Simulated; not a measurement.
Reactions of H4SSeSi (`S[SiH2][SeH]`).

Isolated molecules relaxed with PBE0-D4/def2-TZVP; ΔE leaves out vibrations. CCSD(T)/CBS is the MP2 limit (def2-TZVPP, def2-QZVPP) plus CCSD(T) − MP2 in def2-TZVPP, frozen cores. This one scheme is used for every species. Functionals use def2-TZVPP. For Ge, Se outer-core shells are correlated without core-valence functions, which leaves a few kJ/mol of doubt a bond. Scalar relativity is left out up to krypton. One conformer a species, not always the lowest.

| reaction | B2PLYP (kJ/mol) | r2SCAN-D4 (kJ/mol) | PBE-D4 (kJ/mol) |
| --- | --- | --- | --- |
| `S[SiH2][SeH]` + `CSBS` → `SB[SiH2][SeH]` + `CSS` | 175 | 175 | 163 |
| `S[SiH2][SeH]` + `[CH3][GeH]([F])[Cl]` → `[CH3][GeH]([F])[SeH]` + `S[SiH2]Cl` | -18 | -17 | -16 |
| `S[SiH2][SeH]` + `O[SiH2]OBF` → `O[SiH2]O[SiH2]S` + `FB[SeH]` | 20 | 19 | 22 |
| `S[SiH2][SeH]` + CH₃SH → `SC[SiH2][SeH]` + H₂S | 66 | 67 | 65 |
| `S[SiH2][SeH]` + `CB(N)CCl` → `ClC[SiH2][SeH]` + `CB(N)S` | 1 | 0 | 1 |
| `S[SiH2][SeH]` + `CC` → `CC[SiH2]S` + H₂Se | 69 | 70 | 70 |
| `S[SiH2][SeH]` + `C[B](Cl)[GeH3]` → `C[B]([GeH3])[SeH]` + `S[SiH2]Cl` | -31 | -30 | -28 |
| `S[SiH2][SeH]` + `[SiH3][CH2][GeH2][PH2]` → `P[SiH2][SeH]` + `[SiH3][CH2][GeH2][SH]` | 15 | 13 | 12 |
| `S[SiH2][SeH]` + `N=C=C[SiH3]` → `N=C=C([SiH3])[SeH]` + `[SiH3]S` | 103 | 110 | 104 |
| `S[SiH2][SeH]` + `OC(F)BCl` → `OC(F)[SiH2]S` + `ClB[SeH]` | -10 | -16 | -19 |

Give the CCSD(T)/CBS values in the same order. (Best estimate.)

The calculation gave: 173, -17, 19, 61, 1, 69, -33, 13, 107, -10 kJ/mol.

Largest T1 diagnostic: 0.015, for `N=C=C[SiH3]`.

Wall-clock times of runs on species here (3 to 13 atoms): PBE-D4/def2-TZVPP single point (30 runs), 0.2 to 7.5 s each; r2SCAN-D4/def2-TZVPP single point (30 runs), 0.45 to 8 s each; PBE0-D4/def2-TZVP relaxation (30 runs), 0.6 s to 2.7 min each; PBE0-D4/def2-TZVP vibrational analysis (25 runs), 2.9 s to 5.7 min each. They ran on 2 to 4 threads of various AMD EPYC, Arm Neoverse and Intel Xeon processors (where recorded). Some hosts were shared, and the program was a development build.
